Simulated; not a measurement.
Results of a calculation; reference values are marked as such.
Problem. Coherent X-ray form factor from a spherical all-electron density. Level of theory: Dirac Kohn-Sham, PBE, spin-unpolarised, spherical densities, finite nucleus; Fermi nuclear charge, rms radius of each element as measured or else 0.836 A^(1/3) + 0.57 fm (a radial shooting solver on a logarithmic mesh with Libxc functionals).

| sin(theta)/lambda (1/angstrom) | f0 (electrons) |
|---|---|
| 0.05 | 106.518 |
| 0.1 | 102.689 |
| 0.15 | 97.720 |
| 0.2 | 92.507 |
| 0.25 | 87.445 |
| 0.3 | 82.649 |
| 0.4 | 73.913 |
| 0.5 | 66.336 |
| 0.6 | 59.896 |
| 0.8 | 49.927 |
| 1 | 42.792 |
| 1.25 | 36.308 |
| 1.5 | 31.311 |
| 2 | 23.478 |

The species is in the configuration that NIST lists as its ground one. Which atom or ion scatters so?

Solution. Neutral hassium, [Rn] 5f14 6d6 7s2. Extrapolating in s^2 from the first two rows gives f0(0) = 107.8, near the electron count 108; among species with that count, the fall with angle is slower the higher Z, and the table is that of Z = 108; from so few rows the species is fixed only to a neighbour or two.

Timing: the run behind this needed 0.18 s (wall time) on one thread (processor not recorded).
